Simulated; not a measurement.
`FCC=C(F)F` + HBr → `FCBr` + `C=C(F)F`  (substitution at a C–C bond)

Isolated molecules relaxed with PBE0-D4/def2-TZVP; ΔE leaves out vibrations. CCSD(T)/CBS is the MP2 limit (def2-TZVPP, def2-QZVPP) plus CCSD(T) − MP2 in def2-TZVPP, frozen cores. DFT in def2-TZVPP. B3LYP here is the variant with VWN-RPA as its local correlation; programs differ in this. For Br outer-core shells are correlated without core-valence functions, which leaves a few kJ/mol of doubt a bond. Scalar relativity is left out up to krypton. One conformer a species, not always the lowest.

```
         level  ΔE (kcal/mol)
   LDA (SPW92)            7.0
    r2SCANh-D4            5.5
       ωB97M-V            5.7
        r2SCAN            5.0
         B3LYP            4.7
       r2SCAN0            5.7
         BHLYP            5.8
MP2/def2-TZVPP            5.8
```

What does CCSD(T)/CBS give? (An estimate is asked.)

The calculation gave: +5.9 kcal/mol. The listed levels differ from it by 1.1, -0.4, -0.2, -0.9, -1.2, -0.2, -0.1, -0.1 kcal/mol.

Largest T1 diagnostic among the species: 0.012.

At CCSD(T), def2-SVP lies +4.1 kcal/mol from the extrapolated value and def2-TZVPP +0.1 kcal/mol. From PBE to PBE0 (25 % exact exchange), in def2-TZVPP and without D4, ΔE moves by +1.0 kcal/mol. Leaving LDA and LC-ωPBE aside and taking each functional with its dispersion term where it has one, the values, not all of them listed here, spread over 2.1 kcal/mol, from BLYP-D4 to CAM-B3LYP-D4. LDA lies +2.6 kcal/mol from PBE without D4.

CCSD(T)/CBS has its own doubt, a few kJ/mol and more with outer-core shells, so smaller differences from it don't rank the levels.

Wall times of runs on species here (2 to 9 atoms): LC-wPBE/def2-TZVPP single point, 0.55 s on 2 threads; CAM-B3LYP-D4/def2-TZVPP single point (4 runs), 0.53 to 3.2 s each on 2 to 4 threads; CCSD(T)/def2-QZVPP single point, 6.5 s on 2 threads; PBE0-D4/def2-TZVP vibrational analysis (4 runs), 3.5 to 82 s each on 2 to 4 threads. They ran on AMD EPYC 7R13 or Intel Xeon Platinum 8488C (where recorded). Some hosts were shared with other jobs. The program was a development build.
